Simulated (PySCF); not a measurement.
Point-charge models of `N[Si](O[SiH3])(C=C)N` against its computed dipole.

Coordinates (GFN2-xTB, Å) and charges (e) from the PBE0/pcSseg-1 density (PySCF):

```json
{"atom": "C1", "x": "-2.058", "y": "-0.479", "z": "-1.758", "Mulliken": "-0.1638", "IAO": "-0.2783", "Hirshfeld": "-0.0875", "ESP-fitted": "-0.2904"}
{"atom": "C2", "x": "-1.073", "y": "-0.787", "z": "-0.932", "Mulliken": "-0.5212", "IAO": "-0.4594", "Hirshfeld": "-0.1460", "ESP-fitted": "-0.3922"}
{"atom": "Si3", "x": "-0.244", "y": "0.399", "z": "0.267", "Mulliken": "+1.2265", "IAO": "+1.4190", "Hirshfeld": "+0.4826", "ESP-fitted": "+1.2236"}
{"atom": "N4", "x": "-0.459", "y": "2.017", "z": "-0.305", "Mulliken": "-0.6306", "IAO": "-0.8588", "Hirshfeld": "-0.3275", "ESP-fitted": "-1.1168"}
{"atom": "N5", "x": "-0.881", "y": "0.154", "z": "1.851", "Mulliken": "-0.6248", "IAO": "-0.8586", "Hirshfeld": "-0.3274", "ESP-fitted": "-1.1527"}
{"atom": "O6", "x": "1.348", "y": "0.035", "z": "0.393", "Mulliken": "-0.7326", "IAO": "-0.8918", "Hirshfeld": "-0.3112", "ESP-fitted": "-0.5929"}
{"atom": "Si7", "x": "2.611", "y": "-0.962", "z": "0.475", "Mulliken": "+0.7220", "IAO": "+0.8902", "Hirshfeld": "+0.3855", "ESP-fitted": "+0.6056"}
{"atom": "H8", "x": "-2.461", "y": "0.520", "z": "-1.802", "Mulliken": "+0.1117", "IAO": "+0.1458", "Hirshfeld": "+0.0410", "ESP-fitted": "+0.1559"}
{"atom": "H9", "x": "-2.510", "y": "-1.200", "z": "-2.424", "Mulliken": "+0.1146", "IAO": "+0.1451", "Hirshfeld": "+0.0450", "ESP-fitted": "+0.1495"}
{"atom": "H10", "x": "-0.706", "y": "-1.806", "z": "-0.926", "Mulliken": "+0.1255", "IAO": "+0.1502", "Hirshfeld": "+0.0406", "ESP-fitted": "+0.1742"}
{"atom": "H11", "x": "-0.099", "y": "2.770", "z": "0.260", "Mulliken": "+0.1907", "IAO": "+0.2605", "Hirshfeld": "+0.1144", "ESP-fitted": "+0.3950"}
{"atom": "H12", "x": "-0.260", "y": "2.205", "z": "-1.275", "Mulliken": "+0.1885", "IAO": "+0.2628", "Hirshfeld": "+0.1131", "ESP-fitted": "+0.3845"}
{"atom": "H13", "x": "-1.823", "y": "0.447", "z": "2.041", "Mulliken": "+0.1885", "IAO": "+0.2659", "Hirshfeld": "+0.1153", "ESP-fitted": "+0.4144"}
{"atom": "H14", "x": "-0.286", "y": "0.344", "z": "2.640", "Mulliken": "+0.1870", "IAO": "+0.2616", "Hirshfeld": "+0.1134", "ESP-fitted": "+0.4181"}
{"atom": "H15", "x": "2.850", "y": "-1.512", "z": "-0.861", "Mulliken": "-0.1269", "IAO": "-0.1533", "Hirshfeld": "-0.0840", "ESP-fitted": "-0.1351"}
{"atom": "H16", "x": "3.710", "y": "-0.101", "z": "0.913", "Mulliken": "-0.1303", "IAO": "-0.1473", "Hirshfeld": "-0.0846", "ESP-fitted": "-0.1198"}
{"atom": "H17", "x": "2.333", "y": "-2.031", "z": "1.435", "Mulliken": "-0.1249", "IAO": "-0.1537", "Hirshfeld": "-0.0828", "ESP-fitted": "-0.1208"}
```

Problem. Form Σ q r in debye for every column and set it beside the full dipole.

Solution. The full density gives (0.10, 1.09, 0.26) D, 1.12 D in size; dipole vectors point from the negative to the positive end.

```
    scheme     μx    μy    μz  size (D)  share of the full size (%)  angle to the full dipole (°)
  Mulliken   0.40  0.65  0.46      0.89                          79                            30
       IAO   0.81  0.04  0.15      0.82                          73                            80
 Hirshfeld  -0.13  0.53  0.24      0.60                          53                            21
ESP-fitted   0.11  1.07  0.27      1.11                          99                             1
```

Problem. Which set comes closest?

Solution. Length of the difference vector: ESP-fitted 0.03 D, Mulliken 0.57 D, Hirshfeld 0.60 D, IAO 1.27 D. Closest: ESP-fitted. The schemes that divide the density aren't constrained to reproduce the dipole.

Problem. What is left for the Hirshfeld atoms' own dipoles?

Solution. The shares of the density sum to the whole, so what Σ q r misses lies in dipoles about the nuclei. The atomic dipoles sum to (0.10, 1.09, 0.26) − (-0.13, 0.53, 0.24) = (0.23, 0.56, 0.02) D, 0.60 D in size.

Problem. With the origin at the mean of the coordinates, (0.000, 0.001, -0.001) Å, which are the largest single terms, by size, of the Hirshfeld dipole along the direction of the full one?

Solution. N4 -2.90, H11 +1.50, Si7 -1.09, H12 +0.99, Si3 +0.98 D; all 17 atoms together +0.56 D. The single terms depend on the origin, their sum doesn't.

Problem. Give the size of the full dipole in other units.

Solution. 1.12 D = 0.442 au = 0.234 e·Å = 3.74 × 10⁻³⁰ C·m.

The structure is a single GFN2-xTB conformer in the gas phase; no vibrational or solvent corrections.

The values belong to the conformer `[CH2:1]=[CH:2][Si:3]([NH2:4])([NH2:5])[O:6][SiH3:7]`: C1–C2–Si3–N4 -24°, C2–Si3–O6–Si7 -38°, H–N4–Si3–C2 177°, H–N4–Si3–C2 -48°, H–N5–Si3–C2 -71°, H–N5–Si3–C2 151°.

Timing: the PBE0/pcSseg-1 NMR shielding run behind this (17 atoms in its input) took 67 s of wall time on one thread of Arm Neoverse N1, with a peak memory of 0.83 GiB. The host was shared, so the time is rough.
